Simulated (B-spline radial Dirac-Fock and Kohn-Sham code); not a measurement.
# Core and valence levels of Np⁵⁺

System: neptunium as Np⁵⁺ in the configuration [Rn] 5f2; nuclear rms radius 5.7436 fm (A = 237).

Input of the calculation (task.json; shells as n, l, electrons):

```json
{"items": [{
  "Z": 93,
  "q": 5,
  "cfg": [[1, 0, 2], [2, 0, 2], [2, 1, 6], [3, 0, 2], [3, 1, 6], [3, 2, 10], [4, 0, 2], [4, 1, 6], [4, 2, 10], [4, 3, 14], [5, 0, 2], [5, 1, 6], [5, 2, 10], [5, 3, 2], [6, 0, 2], [6, 1, 6]],
  "A": 237,
  "rrms": 5.7436,
  "do": ["binding"]
}]}
```

Launch: `python xray_run.py task.json out`

Model: relaxed Dirac-Fock hole states (ΔSCF) with Breit and QED corrections and a finite nucleus. Program: a B-spline atomic structure program. Correlation and solid-state effects are left out. Energies are counted from the vacuum level.

All terms are in eV, carry their sign (relaxation lowers the binding energy) and add up to the binding energy; ⟨r⟩ is the mean radius of the orbital in the initial state.

| subshell | −ε (Koopmans) | relaxation | Breit | QED | binding energy | ⟨r⟩ (bohr) |
| --- | --- | --- | --- | --- | --- | --- |
| K | 119598.4 | -103.52 | -498.40 | -266.09 | 118730.4 | 0.013 |
| L1 | 22667.7 | -61.09 | -62.10 | -44.30 | 22500.2 | 0.056 |
| L2 | 21841.3 | -67.01 | -102.80 | -3.66 | 21667.8 | 0.045 |
| L3 | 17797.9 | -60.71 | -54.44 | -5.81 | 17677.0 | 0.055 |
| M1 | 5872.7 | -33.68 | -12.27 | -10.42 | 5816.3 | 0.145 |
| M2 | 5497.6 | -35.31 | -20.75 | -1.16 | 5440.3 | 0.136 |
| M3 | 4553.8 | -31.85 | -10.20 | -1.55 | 4510.2 | 0.154 |
| M4 | 3964.1 | -35.61 | -9.01 | 0.74 | 3920.2 | 0.133 |
| M5 | 3775.2 | -34.47 | -5.91 | 0.27 | 3735.1 | 0.139 |
| N1 | 1596.3 | -14.65 | -2.77 | -2.76 | 1576.1 | 0.314 |
| N2 | 1425.5 | -14.83 | -4.84 | -0.23 | 1405.6 | 0.313 |
| N3 | 1175.0 | -13.04 | -2.00 | -0.35 | 1159.6 | 0.348 |
| N4 | 902.3 | -13.34 | -1.45 | 0.23 | 887.7 | 0.345 |
| N5 | 856.0 | -12.82 | -0.71 | 0.12 | 842.6 | 0.355 |
| N6 | 496.6 | -13.67 | 0.05 | 0.21 | 483.2 | 0.344 |
| N7 | 484.6 | -13.39 | 0.38 | 0.17 | 471.7 | 0.349 |
| O1 | 416.4 | -5.06 | -0.57 | -0.67 | 410.1 | 0.656 |
| O2 | 346.9 | -4.82 | -1.01 | -0.02 | 341.0 | 0.682 |
| O3 | 286.8 | -4.05 | -0.32 | -0.05 | 282.3 | 0.755 |
| O4 | 180.9 | -3.48 | -0.14 | 0.07 | 177.3 | 0.841 |
| O5 | 171.6 | -3.27 | 0.00 | 0.05 | 168.4 | 0.868 |
| O6,7 | 64.28 | -1.61 | 0.13 | 0.04 | 62.84 | 1.215 |
| P1 | 112.5 | -0.82 | -0.11 | -0.15 | 111.5 | 1.409 |
| P2 | 88.51 | -0.74 | -0.19 | 0.00 | 87.58 | 1.527 |
| P3 | 76.21 | -0.53 | -0.05 | 0.00 | 75.63 | 1.699 |

For the deepest level, K (1s), the Breit terms make up -0.420 % of the binding energy, QED -0.224 % and orbital relaxation -0.087 %.

Spin-orbit splittings: 2p 3990.8 eV, 3p 930.1 eV, 3d 185.1 eV, 4p 246.0 eV, 4d 45.09 eV, 4f 11.44 eV, 5p 58.67 eV, 5d 8.92 eV.

Going to the tabulated ground configuration of the next ion removes an electron from O6,7 (5f), computed at 62.84 eV. NIST lists 65 ± 2 eV as the ionisation energy of this species (theoretical), +2.16 eV from the computed value. Where a p, d or f shell is open in either ion the computed value averages over both j values and all terms, while the table refers to the lowest levels; that difference holds spin-orbit splitting (largest in heavy or highly charged ions), term energies where several electrons share open shells, and correlation, and it can reach 10 % or more.
